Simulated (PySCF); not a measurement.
**How the method moves the HOMO and LUMO of `F[C@H]1C=C1C(F)(F)F`**

Compound: C₄H₂F₄.
Z-matrix (Å and degrees, PBE0-D3(BJ)/def2-SVP geometry), rows numbered from 1:
```
F 
C   1  1.3647
C   2  1.4731  1  118.94
C   3  1.3057  2   63.32  1   106.18
C   4  1.4837  2  147.74  3   179.13
F   5  1.3311  4  111.15  2   176.24
F   5  1.3312  4  110.89  2   -63.32
F   5  1.3332  4  110.55  2    56.39
H   2  1.0986  1  109.52  3  -149.55
H   3  1.0877  2  147.59  4  -178.53
```

Basis pcSseg-1 throughout (PySCF), one geometry. Geometry: PBE0-D3(BJ)/def2-SVP; no solvent, vibrations or thermal averaging.

How do the orbital energies, the gap and the dipole change with the method?

```csv
method,kind,HOMO (eV),LUMO (eV),gap (eV),μ (D),SCF cycles
OPBE,GGA,-7.38,-2.10,5.29,2.15,16
BP86,GGA,-7.56,-2.34,5.22,2.22,15
KT2,GGA,-7.57,-2.23,5.34,2.25,16
B97-2,global hybrid,-8.79,-1.28,7.51,2.41,14
PBE0,global hybrid,-9.07,-1.23,7.84,2.42,14
mPW1PW91,global hybrid,-9.13,-1.25,7.87,2.44,14
BHandHLYP,global hybrid,-10.30,-0.07,10.23,2.62,13
LC-wPBE,range-separated hybrid,-11.82,1.19,13.01,2.47,14
```

The HOMO spans 4.44 eV, from OPBE down to LC-wPBE, and the gap runs from 5.22 eV (BP86) to 13.01 eV (LC-wPBE). Over the methods OPBE (0 %), BP86 (0 %), KT2 (0 %), B97-2 (21 %), PBE0 (25 %), mPW1PW91 (25 %), BHandHLYP (50 %), a straight line through the gap against the share of exact exchange rises by 1.00 eV for each 10 % (correlation coefficient 0.999). The dipole ranges from 2.15 D (OPBE) to 2.62 D (BHandHLYP). This basis has no diffuse functions.

Timing: 8 timed runs behind this (inputs of 10 atoms) took 18 to 32 s of wall time each (median 22 s), on one thread of Arm Neoverse N1. For example: BHandHLYP/pcSseg-1 NMR shielding, 18 s; PBE0/pcSseg-1 NMR shielding, 18 s; mPW1PW91/pcSseg-1 NMR shielding, 18 s; BP86/pcSseg-1 NMR shielding, 25 s; KT2/pcSseg-1 NMR shielding, 26 s; LC-wPBE/pcSseg-1 NMR shielding, 32 s. Each time covers all that its run computed. The hosts were shared with other jobs.
